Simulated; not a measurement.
Correlation energies from several functionals, in hartree. Species: Ir41+ [Kr]; Ra+ [Rn] 7s1; Pr48+ [Ne] 3s1. All-electron calculation, non-relativistic Kohn-Sham, exchange-only LDA, spin-polarised, spherical densities, point nucleus. Program: a radial shooting solver on a logarithmic mesh with Libxc functionals. Every spin shell is full or empty, so the densities are truly spherical. Functionals are evaluated on that one density, not self-consistently.

functional    Ir41+      Ra+     Pr48+
PW92        -4.4286  -9.1453   -1.4259
PZ          -4.4412  -9.1561   -1.4301
PBE         -2.1044  -5.4019  -0.46318
PW91        -2.3776  -5.7939  -0.57976
TPSS        -2.1087  -5.3976  -0.46531
SCAN        -2.1223  -5.4391  -0.47144
B95         -2.9960  -6.7343  -0.76871
Tao-Mo      -2.0355  -5.2839  -0.42729

Run times: 3 timed runs behind this took 0.13 to 0.45 s of wall time each, on one thread (processor not recorded).
